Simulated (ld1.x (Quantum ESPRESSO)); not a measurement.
# Rb (Z = 37): ultrasoft pseudisation with PBE, fully relativistic reference atom.

The input file (ld1.x (Quantum ESPRESSO) 7.5):

```
&input
   title='Rb', zed=37., rel=2, dft='PBE', iswitch=3,
   config='[Kr] 4d0 5s0.5 5p0', rel_dist='average',
   nld=5, rlderiv=4.60, eminld=-5.0, emaxld=5.0, deld=0.02
 /
 &inputp
   pseudotype=3, tm=.true., lloc=-1, rcloc=4.20,
   nlcc=.false.,
   which_augfun='PSQ', rmatch_augfun_nc=.true.,
   file_pseudopw='Rb.UPF', file_wfcaegen='ae.wfc', file_wfcncgen='nc.wfc', file_beta='beta', file_chi='chi', file_wfcusgen='us.wfc'
 /
6
4S  1  0   2.00   0.00  2.00  2.70  0.0
5S  2  0   0.50   0.00  2.00  2.70  0.0
4P  2  1   6.00   0.00  2.55  3.20  0.0
5P  3  1   0.00   0.00  2.55  3.20  0.0
4D  3  2   0.00   0.00  3.50  4.25  0.0
4D  3  2   0.00   1.50  3.50  4.25  0.0
 &test
   configts(1)='4s2 4p6 4d0 5s0.5 5p0'
 /
```

Command:

```bash
ld1.x < Rb.in > Rb.out
```

Resulting log (shortened: banner, matrices, multipoles, cross overlaps and the repeated all-electron block are left out):

```
Program LD1 v.7.5
     --------------------------- All-electron run ----------------------------

     Rb
     dirac relativistic calculation

     atomic number is 37.00
     dft =PBE   lsd =0 sic =0 latt =0  beta=0.20 tr2=1.0E-14
     Exchange-correlation= PBE
                           (   1   4   3   4   0   0   0)
     mesh =1219 r(mesh) = 100.89517 a.u. xmin = -7.00 dx = 0.01250
     1 Ry =  13.60569312 eV, c = 137.03599908

     n l j   nl                  e(Ry)          e(Ha)          e(eV)
     Spin orbit split results
     1 0 0.5 1S 1( 2.00)     -1104.7367      -552.3683    -15030.7084
     2 0 0.5 2S 1( 2.00)      -147.7200       -73.8600     -2009.8329
     2 1 0.5 2P 1( 2.00)      -133.9950       -66.9975     -1823.0952
     2 1 1.5 2P 1( 4.00)      -129.5275       -64.7637     -1762.3112
     3 0 0.5 3S 1( 2.00)       -22.0890       -11.0445      -300.5368
     3 1 0.5 3P 1( 2.00)       -17.1725        -8.5862      -233.6433
     3 1 1.5 3P 1( 4.00)       -16.5014        -8.2507      -224.5129
     4 0 0.5 4S 1( 2.00)        -2.5388        -1.2694       -34.5423
     4 1 0.5 4P 1( 2.00)        -1.4114        -0.7057       -19.2024
     4 1 1.5 4P 1( 4.00)        -1.3466        -0.6733       -18.3210
     3 2 1.5 3D 1( 4.00)        -7.9020        -3.9510      -107.5117
     3 2 2.5 3D 1( 6.00)        -7.7880        -3.8940      -105.9618
     4 2 1.5 4D 1( 0.00)        -0.1218        -0.0609        -1.6569
     4 2 2.5 4D 1( 0.00)        -0.1206        -0.0603        -1.6413
     5 0 0.5 5S 1( 0.50)        -0.3029        -0.1514        -4.1210
     5 1 0.5 5P 1( 0.00)        -0.1676        -0.0838        -2.2803
     5 1 1.5 5P 1( 0.00)        -0.1641        -0.0820        -2.2326
     Averaged results
     1 0     1S 1( 2.00)     -1104.7367      -552.3683    -15030.7084
     2 0     2S 1( 2.00)      -147.7200       -73.8600     -2009.8329
     2 1     2P 1( 6.00)      -131.0167       -65.5083     -1782.5725
     3 0     3S 1( 2.00)       -22.0890       -11.0445      -300.5368
     3 1     3P 1( 6.00)       -16.7251        -8.3625      -227.5564
     4 0     4S 1( 2.00)        -2.5388        -1.2694       -34.5423
     4 1     4P 1( 6.00)        -1.3682        -0.6841       -18.6148
     3 2     3D 1(10.00)        -7.8336        -3.9168      -106.5818
     4 2     4D 1( 0.00)        -0.1211        -0.0605        -1.6475
     5 0     5S 1( 0.50)        -0.3029        -0.1514        -4.1210
     5 1     5P 1( 0.00)        -0.1653        -0.0826        -2.2485

     final scf error:  8.7E-15 reached in  37 iterations

     Etot =   -5962.794183 Ry,   -2981.397092 Ha,  -81127.947810 eV

     Ekin =    6132.679495 Ry,    3066.339748 Ha,   83439.355236 eV
     Encl =  -14390.316400 Ry,   -7195.158200 Ha, -195790.228885 eV
     Eh   =    2496.349504 Ry,    1248.174752 Ha,   33964.565274 eV
     Exc  =    -201.506782 Ry,    -100.753391 Ha,   -2741.639436 eV

     normalization and overlap integrals

     s(1S/1S) =  1.000000  <r> =   0.0403  <r2> =    0.0022  r(max) =   0.0264
     s(2S/2S) =  1.000000  <r> =   0.1776  <r2> =    0.0372  r(max) =   0.1498
     s(2P/2P) =  1.000000  <r> =   0.1523  <r2> =    0.0285  r(max) =   0.1181
     s(2P/2P) =  1.000000  <r> =   0.1563  <r2> =    0.0299  r(max) =   0.1211
     s(3S/3S) =  1.000000  <r> =   0.5104  <r2> =    0.2994  r(max) =   0.4500
     s(3P/3P) =  1.000000  <r> =   0.5116  <r2> =    0.3062  r(max) =   0.4389
     s(3P/3P) =  1.000000  <r> =   0.5221  <r2> =    0.3186  r(max) =   0.4500
     s(4S/4S) =  1.000000  <r> =   1.4550  <r2> =    2.4152  r(max) =   1.2543
     s(4P/4P) =  1.000000  <r> =   1.6968  <r2> =    3.3417  r(max) =   1.4037
     s(4P/4P) =  1.000000  <r> =   1.7350  <r2> =    3.4954  r(max) =   1.4392
     s(3D/3D) =  1.000000  <r> =   0.5231  <r2> =    0.3354  r(max) =   0.3922
     s(3D/3D) =  1.000000  <r> =   0.5269  <r2> =    0.3402  r(max) =   0.3922
     s(4D/4D) =  1.000000  <r> =   5.1701  <r2> =   34.0999  r(max) =   3.4524
     s(4D/4D) =  1.000000  <r> =   5.2235  <r2> =   34.7492  r(max) =   3.4959
     s(5S/5S) =  1.000000  <r> =   4.7828  <r2> =   26.1015  r(max) =   4.0112
     s(5P/5P) =  1.000000  <r> =   6.4365  <r2> =   47.2303  r(max) =   5.4826
     s(5P/5P) =  1.000000  <r> =   6.5390  <r2> =   48.7020  r(max) =   5.5516

     ------------------------ End of All-electron run ------------------------

     --------------------- Generating US pseudopotential ---------------------

      Generating local potential from pseudized AE potential:
      Matching radius rcloc =   4.2000

      Local pseudo, rcloc= 4.217 Estimated cut-off energy=     3.53 Ry

     Fully relativistic calculation: |psi|^2

     Wfc 4S LC norm =  0.99984497 SC norm =  0.00015503 missing  0.00000000

     Wfc 5S LC norm =  0.99998460 SC norm =  0.00001451 missing  0.00000089

     Wfc 4P LC norm =  0.99988443 SC norm =  0.00011557 missing  0.00000000

     Wfc 4P LC norm =  0.99988895 SC norm =  0.00011104 missing  0.00000001

     Wfc 5P LC norm =  0.99999157 SC norm =  0.00000831 missing  0.00000012

     Wfc 5P LC norm =  0.99999177 SC norm =  0.00000671 missing  0.00000152

     Wfc 4D LC norm =  0.99998467 SC norm =  0.00001518 missing  0.00000014

     Wfc 4D LC norm =  0.99998507 SC norm =  0.00001307 missing  0.00000186
      Wfc-us  4S rcutus= 2.689  Estimated cut-off energy=     7.75 Ry
      Wfc-us  5S rcutus= 2.689  Estimated cut-off energy=    15.94 Ry
      Wfc-us  4P rcutus= 3.203  Estimated cut-off energy=     8.43 Ry
      Wfc-us  4P rcutus= 3.203  Estimated cut-off energy=     8.40 Ry
      Wfc-us  5P rcutus= 3.203  Estimated cut-off energy=    15.98 Ry
      Wfc-us  5P rcutus= 3.203  Estimated cut-off energy=    15.91 Ry
      Wfc-us  4D rcutus= 4.217  Estimated cut-off energy=     6.28 Ry
      Wfc-us  4D rcutus= 4.217  Estimated cut-off energy=     6.27 Ry
      Wfc-us  4D rcutus= 4.217  Estimated cut-off energy=     7.09 Ry
      Wfc-us  4D rcutus= 4.217  Estimated cut-off energy=     7.07 Ry

     Q pseudized with Bessel functions
     Expected ecutrho=      89.8107 due to l1=  0   l2=  2

     ------------------- End of pseudopotential generation -------------------

     Computing logarithmic derivative in   4.57383
     Computing logarithmic derivative in   4.57383
     Computing the partial wave expansion
     R is outside the sphere for l=    0 j= 0.50
     R is outside the sphere for l=    0 j= 0.50
     R is outside the sphere for l=    1 j= 0.50
     R is outside the sphere for l=    1 j= 0.50
     R is outside the sphere for l=    1 j= 1.50
     R is outside the sphere for l=    1 j= 1.50
     R is outside the sphere for l=    2 j= 1.50
     R is outside the sphere for l=    2 j= 1.50
     R is outside the sphere for l=    2 j= 2.50
     R is outside the sphere for l=    2 j= 2.50

     ---------------------- Testing the pseudopotential ----------------------

     Rb
     dirac relativistic calculation

     atomic number is 37.00   valence charge is  9.00
     dft =PBE   lsd =0 sic =0 latt =0  beta=0.20 tr2=1.0E-14
     mesh =1219 r(mesh) = 100.89517 xmin = -7.00 dx = 0.01250

     n l  j  nl             e AE (Ry)       e PS (Ry)    De AE-PS (Ry)
     1 0 0.5 4S   1( 2.00)       -2.53882       -2.53882        0.00000
     2 1 0.5 4P   1( 2.00)       -1.41135       -1.41135        0.00000
     2 1 1.5 4P   1( 4.00)       -1.34657       -1.34657        0.00000
     3 2 1.5 4D   1( 0.00)       -0.12178       -0.12178       -0.00000
     3 2 2.5 4D   1( 0.00)       -0.12063       -0.12063        0.00000
     2 0 0.5 5S   1( 0.50)       -0.30289       -0.30289        0.00000
     3 1 0.5 5P   1( 0.00)       -0.16760       -0.16760       -0.00000
     3 1 1.5 5P   1( 0.00)       -0.16409       -0.16409        0.00000

     eps = 3.4E-17  iter =  3

     Etot =   -5962.794183 Ry,   -2981.397092 Ha,  -81127.947810 eV
     Etotps =   -48.791197 Ry,     -24.395599 Ha,    -663.838056 eV

     Ekin =       7.491206 Ry,       3.745603 Ha,     101.923047 eV
     Encl =     -45.911787 Ry,     -22.955894 Ha,    -624.661691 eV
     Ehrt =      37.491287 Ry,      18.745643 Ha,     510.094942 eV
     Ecxc =      -7.191248 Ry,      -3.595624 Ha,     -97.841918 eV
     Epseu=     -40.670654 Ry,     -20.335327 Ha,    -553.352436 eV

     ---------------------- End of pseudopotential test ----------------------
```

Generation and configuration tests took about 4.7 s on one core of a shared server CPU.

Transferability test of the new file with ld1.x, input:

```
&input
   title='Rb', zed=37., rel=2, dft='PBE', iswitch=2,
   config='[Kr] 4d0 5s0.5 5p0', rel_dist='average'
 /
 &test
   file_pseudo='Rb.UPF', nconf=8,
   configts(1)='4s2 4p6 4d0 5s0.5 5p0',
   configts(2)='4s2 4p6 4d0 5s1 5p0',
   configts(3)='4s2 4p6 4d0 5s0 5p0',
   configts(4)='4s2 4p6 4d0 5s0 5p1',
   configts(5)='4s2 4p6 4d0.5 5s0.5 5p0',
   configts(6)='4s2 4p6 4d1 5s0 5p0',
   configts(7)='4s1 4p6 4d0 5s1 5p0',
   configts(8)='4s2 4p5 4d0 5s1 5p0'
 /
```

```bash
ld1.x < Rb.test.in > Rb.test.out
```

Pseudopotential blocks of its output, shortened (energy terms left out; the distinct warnings before each block abridged to one line each):

```
     ---------------------- Testing the pseudopotential ----------------------

     n l  j  nl             e AE (Ry)       e PS (Ry)    De AE-PS (Ry)
     1 0 0.5 4S   1( 2.00)       -2.53882       -2.53882        0.00000
     2 1 0.5 4P   1( 2.00)       -1.41135       -1.41135        0.00000
     2 1 1.5 4P   1( 4.00)       -1.34657       -1.34657        0.00000
     3 2 1.5 4D   1( 0.00)       -0.12178       -0.12178       -0.00000
     3 2 2.5 4D   1( 0.00)       -0.12063       -0.12063        0.00000
     2 0 0.5 5S   1( 0.50)       -0.30289       -0.30289        0.00000
     3 1 0.5 5P   1( 0.00)       -0.16760       -0.16760       -0.00000
     3 1 1.5 5P   1( 0.00)       -0.16409       -0.16409        0.00000

     eps = 3.4E-17  iter =  3

     Etot =   -5962.794183 Ry,   -2981.397092 Ha,  -81127.947811 eV
     Etotps =   -48.791197 Ry,     -24.395599 Ha,    -663.838056 eV

     ---------------------- End of pseudopotential test ----------------------

          Warning: convergence not achieved
     Warning: n=1, l=0 expected 0 nodes, found 1
     Warning: n=2, l=1 expected 0 nodes, found 1
     ---------------------- Testing the pseudopotential ----------------------

     n l  j  nl             e AE (Ry)       e PS (Ry)    De AE-PS (Ry)
     1 0 0.5 4S   1( 2.00)       -2.34319       -2.33099       -0.01220  !
     2 1 0.5 4P   1( 2.00)       -1.21684       -1.20521       -0.01162  !
     2 1 1.5 4P   1( 4.00)       -1.15226       -1.14075       -0.01152  !
     3 2 1.5 4D   1( 0.00)       -1.20155       -0.36047       -0.84109  !
     3 2 2.5 4D   1( 0.00)       -1.20122       -0.36037       -0.84086  !
     2 0 0.5 5S   1( 1.00)       -0.16400       -0.15831       -0.00569  !
     3 1 0.5 5P   1( 0.00)       -0.05650       -0.05255       -0.00395
     3 1 1.5 5P   1( 0.00)       -0.05434       -0.05046       -0.00388

     eps = 4.2E-04  iter =201

     Etot =   -5962.910185 Ry,   -2981.455092 Ha,  -81129.526094 eV
     Etotps =   -48.761843 Ry,     -24.380922 Ha,    -663.438675 eV
     dEtot_ae =      -0.116002 Ry
     dEtot_ps =       0.029354 Ry,   Delta E=      -0.145356 Ry

     ---------------------- End of pseudopotential test ----------------------

          BEWARE! Errors in PS-KS equations
     Warning: n=2, l=0 expected 1 nodes, found 3
     Warning: n=3, l=1 expected 1 nodes, found 2
     Warning: n=3, l=2 expected 0 nodes, found 2
     ---------------------- Testing the pseudopotential ----------------------

     n l  j  nl             e AE (Ry)       e PS (Ry)    De AE-PS (Ry)
     1 0 0.5 4S   1( 2.00)       -2.76483       -2.90851        0.14367  !
     2 1 0.5 4P   1( 2.00)       -1.63514       -1.76910        0.13396  !
     2 1 1.5 4P   1( 4.00)       -1.56995       -1.70132        0.13137  !
     3 2 1.5 4D   1( 0.00)       -0.27644       -0.27644        0.00000
     3 2 2.5 4D   1( 0.00)       -0.27418       -0.27418        0.00000
     2 0 0.5 5S   1( 0.00)       -0.44447       -0.44447        0.00000
     3 1 0.5 5P   1( 0.00)       -0.26836       -0.26836        0.00000
     3 1 1.5 5P   1( 0.00)       -0.26250       -0.26250        0.00000

     eps = 8.2E-17  iter = 40

     Etot =   -5962.604883 Ry,   -2981.302441 Ha,  -81125.372250 eV
     Etotps =   -16.160517 Ry,      -8.080258 Ha,    -219.875033 eV
     dEtot_ae =       0.189300 Ry
     dEtot_ps =      32.630680 Ry,   Delta E=     -32.441380 Ry

     ---------------------- End of pseudopotential test ----------------------
```

The test run then stopped with an error in chargeps: “negative rho”.
